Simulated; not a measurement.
`[AlH2][SiH2][ZnH]` + CH₃NH₂ → `CN[SiH2][AlH2]` + `[ZnH2]`  (cleavage of the Si–Zn bond)

Computed with an electronic-structure code on PBE0-D4/def2-TZVP structures; ΔE is electronic, products minus reactants. CBS: MP2 limit from def2 TZ/QZ plus the TZ coupled-cluster correction, frozen cores. Functionals use def2-TZVPP. B3LYP here is the variant with VWN-RPA as its local correlation; programs differ in this. Scalar relativity is left out up to krypton. One conformer a species, not always the lowest.

`[AlH2][SiH2][ZnH]`:

```xyz
8

Al   -1.305    1.287   -0.121
Si    0.331   -0.412   -0.714
Zn    1.442   -1.295    1.194
H    -2.794    0.876    0.256
H    -0.879    2.814    0.000
H     1.368    0.146   -1.636
H    -0.324   -1.549   -1.431
H     2.161   -1.866    2.451
```

CH₃NH₂:

Z-matrix (Å, degrees):
```
C
N 1 1.453
H 1 1.092 2 109.4
H 1 1.100 2 115.4 3 -121.6
H 1 1.092 2 109.4 3 116.8
H 2 1.012 1 110.6 3 62.6
H 2 1.012 1 110.6 3 -179.3
```

`CN[SiH2][AlH2]`:

Z-matrix (Å, degrees):
```
C
N 1 1.447
H 1 1.093 2 110.7
H 1 1.094 2 109.5 3 -117.5
H 1 1.100 2 114.1 3 122.0
Si 2 1.733 1 120.9 3 164.0
H 2 1.008 1 113.1 3 -51.1
Al 6 2.477 2 116.8 1 56.8
H 6 1.494 2 106.2 1 178.9
H 6 1.496 2 107.9 1 -66.2
H 8 1.595 6 121.5 2 6.4
H 8 1.594 6 121.2 2 -174.6
```

`[ZnH2]`:

```xyz
3

Zn    0.000    0.000    0.000
H    -1.046    0.898   -0.696
H     1.046   -0.898    0.696
```

Problem. Is it downhill or uphill in electronic energy at CCSD(T)/CBS, and by how much? (An estimate is asked.)

Solution. The program gave: Uphill: ΔE = +13.4 kJ/mol.

Problem. What do these levels give: B3LYP-D4, ωB97X-V, B2PLYP, PBE0, B3LYP, HF/def2-TZVPP, SCS-MP2/def2-TZVPP, CCSD(T)/def2-TZVPP, HF/def2-QZVPP, MP2/def2-QZVPP, SCS-MP2/def2-QZVPP, HF/CBS(def2)? (An estimate is asked.)

Solution. Computed: B3LYP-D4 8.0, ωB97X-V 7.3, B2PLYP 10.4, PBE0 24.3, B3LYP 14.4, HF/def2-TZVPP 0.7, SCS-MP2/def2-TZVPP 2.7, CCSD(T)/def2-TZVPP 10.5, HF/def2-QZVPP -0.5, MP2/def2-QZVPP 7.8, SCS-MP2/def2-QZVPP 3.9, HF/CBS(def2) -0.7 kJ/mol.

Largest T1 diagnostic among the species: 0.016.

From PBE to PBE0 (25 % exact exchange), in def2-TZVPP and without D4, ΔE moves by −3.1 kJ/mol. The D4 term adds −6.4 kJ/mol with B3LYP and −3.6 kJ/mol with PBE0; it sums over pairs of atoms, weighted by their polarisabilities, and B3LYP, whose exchange is more repulsive, gets the larger term. In def2-TZVPP, CCSD(T) changes the Hartree–Fock value by +9.8 kJ/mol (the triples alone add +1.5 kJ/mol) and MP2 changes it by +5.9 kJ/mol.

Wall-clock times of runs on species here (3 to 12 atoms): PBE0-D4/def2-TZVPP single point (4 runs), 0.75 to 2.8 s each; B3LYP-D4/def2-TZVPP single point (4 runs), 1.1 to 4.6 s each; wB97X-V/def2-TZVPP single point (4 runs), 1.9 to 8 s each; MP2/def2-QZVPP single point (2 runs), 4.9 to 21 s each; PBE0-D4/def2-TZVP vibrational analysis (3 runs), 9 to 93 s each; CCSD(T)/def2-TZVPP single point (2 runs), 7 s to 1.7 min each. They ran on 2 to 4 threads of Arm Neoverse V1 or virtual AMD Turin (where recorded). Some hosts were shared, and the program was a development build.
